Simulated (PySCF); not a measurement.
Job file and geometry (Å, from GFN2-xTB) of an NMR shielding run on SMILES [H][As@OH14+]([H])([H])[Ga@H-]([C]#C)[N](C)C, C4H11AsGaN, GIAO PBE0/pcSseg-1 NMR shielding, non-relativistic, gas phase in PySCF 2.14.0, density-fitted response routines; density fitting, a coarse starting grid and PySCF grid level 2 are the driver's defaults:

```
$ OMP_NUM_THREADS=1 python probes_run.py task.json out

{"job": {"kind": "nmr", "xc": "PBE0", "basis": "pcSseg-1"}, "charge": 0, "multiplicity": 1}
C      3.488171     1.231181     0.400526
C      2.525775     0.517275     0.555629
Ga     0.985881    -0.654638     0.815130
As    -0.799978     1.255375     1.851440
N     -0.244388    -0.781051    -0.546027
C     -0.196619    -0.033737    -1.782336
C     -1.349339    -1.711457    -0.479050
H      4.327627     1.857348     0.266364
H      0.909316    -1.744408     1.909028
H     -1.428753     2.389282     2.638043
H     -0.607869     2.173061     0.696171
H     -2.150960     0.877299     1.346925
H     -0.130486    -0.697741    -2.654917
H     -1.092266     0.594302    -1.903706
H      0.684894     0.614595    -1.768466
H     -1.292264    -2.257494     0.469575
H     -1.320857    -2.435437    -1.304352
H     -2.316646    -1.187437    -0.521631
```

**Question.** Write the output of this run.

**Answer.** 
```
coarse grid: 67784 points
cycle   1  E = -4373.0552531238  dE = -9.048e-01  |g| = 1.260e+00  |ddm| = 3.995e+00
cycle   2  E = -4372.9179757554  dE =  1.373e-01  |g| = 1.457e+00  |ddm| = 1.715e+00
cycle   3  E = -4373.1697824878  dE = -2.518e-01  |g| = 3.203e-01  |ddm| = 1.250e+00
cycle   4  E = -4373.1894651331  dE = -1.968e-02  |g| = 1.086e-01  |ddm| = 3.204e-01
cycle   5  E = -4373.1915550795  dE = -2.090e-03  |g| = 2.615e-02  |ddm| = 1.078e-01
cycle   6  E = -4373.1916540359  dE = -9.896e-05  |g| = 1.109e-02  |ddm| = 2.550e-02
cycle   7  E = -4373.1916813665  dE = -2.733e-05  |g| = 3.800e-03  |ddm| = 9.309e-03
cycle   8  E = -4373.1916847025  dE = -3.336e-06  |g| = 5.315e-04  |ddm| = 2.864e-03
final grid: 141280 points
cycle   9  E = -4373.1917089869  dE = -8.146e-08  |g| = 7.365e-04  |ddm| = 3.188e-03
cycle  10  E = -4373.1917086966  dE =  2.903e-07  |g| = 1.317e-03  |ddm| = 1.623e-03
cycle  11  E = -4373.1917091053  dE = -4.087e-07  |g| = 2.487e-04  |ddm| = 9.996e-04
cycle  12  E = -4373.1917091199  dE = -1.456e-08  |g| = 2.415e-05  |ddm| = 1.950e-04
cycle  13  E = -4373.1917091200  dE = -9.277e-11  |g| = 1.424e-05  |ddm| = 3.036e-05
converged SCF energy = -4373.1917091200

GIAO shielding tensors (ppm)
atom      isotropic    diamagn.    paramagn.     s11        s22        s33       span
  0 C       83.482     261.521    -178.039     -3.150     -1.469    255.065    258.215
  1 C       91.174     263.919    -172.745     -9.415     -5.954    288.891    298.306
  2 Ga    1447.123    2639.060   -1191.937   1320.846   1453.940   1566.583    245.736
  3 As    1942.159    2877.921    -935.762   1856.012   1965.386   2005.079    149.067
  4 N      191.108     330.577    -139.469    120.087    215.767    237.470    117.383
  5 C      142.516     246.228    -103.712    117.502    127.662    182.384     64.882
  6 C      141.616     244.306    -102.689    117.508    125.143    182.198     64.690
  7 H       29.888      33.496      -3.609     24.407     24.502     40.753     16.345
  8 H       26.766      28.071      -1.304     20.819     21.665     37.816     16.997
  9 H       28.408      27.927       0.481     20.725     21.480     43.020     22.295
 10 H       29.098      31.530      -2.432     21.898     25.706     39.691     17.793
 11 H       29.347      30.931      -1.584     21.174     25.818     41.049     19.875
 12 H       28.957      29.491      -0.534     24.370     25.999     36.501     12.131
 13 H       29.031      31.281      -2.250     23.920     27.798     35.376     11.456
 14 H       27.966      31.557      -3.590     22.692     28.081     33.127     10.435
 15 H       28.373      29.789      -1.416     23.702     27.099     34.318     10.616
 16 H       28.896      28.397       0.499     24.048     26.101     36.539     12.492
 17 H       29.033      30.052      -1.018     23.756     27.996     35.347     11.591
```

Relativistic effects, spin–orbit coupling among them, are left out; they matter for As, Ga and for the light atoms bonded to it.

Size and cost of the density-fitted run: 222 basis functions, 92 s wall time on 1 thread of an Arm Neoverse N1, shared host; peak memory 1 GiB.
